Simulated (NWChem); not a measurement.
```csv
,SMILES,formula,geometry optimised at
A,I[Se]S,HSeSI,PBE0/def2-SVP
B,[OH][Sn]([OH])([F])[Cl],SnH2O2ClF,PBE-D3(BJ)/def2-SVP
C,[CH3][Sn]([F])([F])[F],CH3F3Sn,PBE-D3(BJ)/def2-SVP
D,[Sc]([F])([F])[Cl],ScClF2,PBE0/def2-SVP
```

Question: Rank by dipole moment, lowest first, as NWChem gives it at Hartree-Fock/def2-SVP; def2 core potentials past Kr. Flexible species stand in one conformer each, which need not be the lowest.

Answer: D (0.51 D), A (1.34 D), B (2.03 D), C (5.25 D)
